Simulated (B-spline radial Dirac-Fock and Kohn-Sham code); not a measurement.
Calculated with a radial finite-basis atomic code, using independent-particle photoionisation in a Dirac-Hartree-Slater potential with a Latter tail, all multipoles, thresholds from Dirac-Fock ΔSCF. Kinetic energies are from the vacuum level. Open shells are spread statistically over j, without multiplet splitting. Without correlation, outer binding energies are uncertain by a few eV, most for open f shells.

**Question.** A free atom or ion in its tabulated ground configuration is ionised with 838 eV photons and gives these photoelectron lines. Identify it and assign the lines.

```csv
kinetic energy (eV),relative cross section
319.1,18.2
406.1,18.5
449.7,49.2
594.0,67.1
602.0,100.0
727.7,3.9
755.7,3.5
762.2,8.2
773.5,45.6
774.7,58.6
```

**Answer.** Er⁴⁺, [Xe] 4f10. Binding energies are hν less the kinetic energy: 4s 518.9 eV, 4p1/2 431.9 eV, 4p3/2 388.3 eV, 4d3/2 244.0 eV, 4d5/2 236.0 eV, 5s 110.3 eV, 5p1/2 82.30 eV, 5p3/2 75.79 eV, 4f5/2 64.55 eV, 4f7/2 63.27 eV.

**Question.** A free atom or ion in its tabulated ground configuration is ionised with 4790 eV photons and gives these photoelectron lines. Identify it and assign the lines.

```
kinetic energy (eV)  relative cross section
             1958.1                    13.9
             2196.8                    14.4
             2826.4                    58.5
             3194.9                    73.2
             3299.7                   100.0
             3784.9                    54.8
             3814.6                    66.7
             3995.1                     5.0
             4100.7                     5.2
             4273.8                    16.9
             4428.8                    17.2
             4454.2                    23.0
             4574.5                     1.2
             4613.9                     1.2
             4637.4                     9.1
             4642.3                    11.0
             4651.5                     3.5
             4696.1                    0.53
             4699.3                    0.71
```

**Answer.** Mt⁷⁺, [Rn] 5f14 6d2. Binding energies are hν less the kinetic energy: 4s 2831.9 eV, 4p1/2 2593.2 eV, 4p3/2 1963.6 eV, 4d3/2 1595.1 eV, 4d5/2 1490.3 eV, 4f5/2 1005.1 eV, 4f7/2 975.4 eV, 5s 794.9 eV, 5p1/2 689.3 eV, 5p3/2 516.2 eV, 5d3/2 361.2 eV, 5d5/2 335.8 eV, 6s 215.5 eV, 6p1/2 176.1 eV, 5f5/2 152.6 eV, 5f7/2 147.7 eV, 6p3/2 138.5 eV, 6d3/2 93.89 eV, 6d5/2 90.69 eV.

Of two timed runs behind this, the shorter took 4.6 s of wall time and the longer 11 s, on one thread of AMD EPYC 7R43 (Zen 3) or Arm Neoverse N1. The hosts were shared, so the times are rough.
